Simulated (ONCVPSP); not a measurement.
# Am: one change to an ONCV potential, before and after

* Element: americium (Am)
* Generator: ONCVPSP 4.0.1
* Type: optimised norm-conserving Vanderbilt (ONCV)
* Functional: PBE
* Relativity: scalar-relativistic
* Frozen core: [Xe] 4f14 5d10
* Valence charge: 17
* Reference configuration: 5f6 6s2 6p6 6d1 7s2
* Partial waves: 6s+7s: rc 2.60 bohr, ncon 5, nbas 8, qcut 4.5 1/bohr, 2 projectors; 6p: rc 2.85 bohr, ncon 4, nbas 6, qcut 3.7 1/bohr, 1 projector; 6d: rc 3.20 bohr, ncon 3, nbas 8, qcut 4.9 1/bohr, 1 projector; 5f: rc 1.20 bohr, ncon 4, nbas 8, qcut 8.8 1/bohr, 2 projectors, debl 1.6 Ha
* Local potential: polynomial inside 0.85 bohr (lpopt 5, dvloc0 0 Ha)
* Core correction: none

All-electron outer shells of the reference configuration (PBE, scalar-relativistic, ld1.x):

```csv
shell,level (eV),outermost node (bohr),outermost maximum (bohr)
5d,-115.66,0.41,0.75
6s,-54.03,0.73,1.26
6p,-25.33,0.83,1.50
5f,-5.99,0.41,0.95
7s,-4.45,1.64,3.31
6d,-2.10,1.00,2.27
```

Change: s: nproj 3.

Cutoffs: the cutoffs (Ha) at which the residual kinetic energy of the hardest occupied pseudo-wave falls to 1 and 0.1 mHa per electron; they do not see the model core or the augmentation charge, which bear on the density cutoff. Errors are all-electron minus pseudo energies relative to the spin-unpolarised reference configuration.

**Question.** Predict the effect on cutoff, ghosts and configuration errors.

**Answer.** The potential gets neither clearly harder nor softer (172 Ha and 197 Ha → 172 Ha and 197 Ha); both files keep a bound ghost (d, p, s); the lowest positive-energy flag moves from s at 47.9 eV to s at 178.4 eV; of the 4 tests that both files solve, the error grows in 0 and shrinks in 3 by more than 15 % and 0.3 meV (median size 10.4 → 8.7 meV); the range in which the s phases agree widens (upper end 1.5 → at the end of the scan).

```tsv
quantity	base	changed
cutoff, loose	172 Ha	172 Ha
cutoff, tight	197 Ha	197 Ha
bound ghosts	s, p, d	s, p, d
GHOST(+) flags under 300 eV	s at 47.9 eV	s at 178.4 eV
error for 5f7 6s2 6p6 6d0 7s2, meV [ΔE -2.65 eV]	+1.9	-0.5
error for 5f7 6s2 6p6 6d0 7s1, meV [ΔE 3.74 eV]	+8.9	+7.1
error for 5f7 6s2 6p6 6d0 7s0, meV [ΔE 15.62 eV]	+18	+17
error for 5f7 6s2 6p6 6d0.5 7s1.5, meV [ΔE -1.29 eV]	+12	+10
s: phases at 2.64 bohr within 0.05 rad from the reference energy up to (Ha; the scan ends near 5)	1.5	to the end of the scan
p: phases at 2.89 bohr within 0.05 rad from the reference energy up to (Ha; the scan ends near 5)	-0.1	-0.1
d: phases at 3.25 bohr within 0.05 rad from the reference energy up to (Ha; the scan ends near 5)	0.8	0.8
f: phases at 1.22 bohr within 0.05 rad from the reference energy up to (Ha; the scan ends near 5)	to the end of the scan	to the end of the scan
```

 A true bound ghost makes a file unfit for plane-wave use even where its test errors are small: the radial tests pick states by their node count and pass the ghost by.

The phases are scanned on a grid, which can step over a narrow ghost, so a range of agreement may be shorter than given.

Of two timed runs behind this, the shorter took 6.2 s of wall time and the longer 6.7 s, on one thread (processor not recorded).
